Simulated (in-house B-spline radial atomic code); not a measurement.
Spin-orbit splittings of orbital energies (j = l + 1/2 less j = l - 1/2) and ratios of mean radii (lower j over upper j) along the 102-electron series, configuration [Rn] 5f14 7s2. Computed with an all-electron radial atomic-structure program (B-spline basis): Dirac-Hartree-Fock, average of the configuration, finite nuclei.

```tsv
ion	Z	splitting of 5d (eV)	radius ratio of 5d	splitting of 6p (eV)	radius ratio of 6p	splitting of 4f (eV)	radius ratio of 4f
No	102	16.994	0.96203	18.456	0.81819	21.046	0.98241
Lr+	103	18.053	0.96166	20.605	0.82421	22.258	0.98211
Rf2+	104	19.199	0.96135	23.055	0.82951	23.525	0.98181
```

Timing: 3 timed runs behind this needed 1.9 to 2.5 s of wall time each, on one thread (processor not recorded).
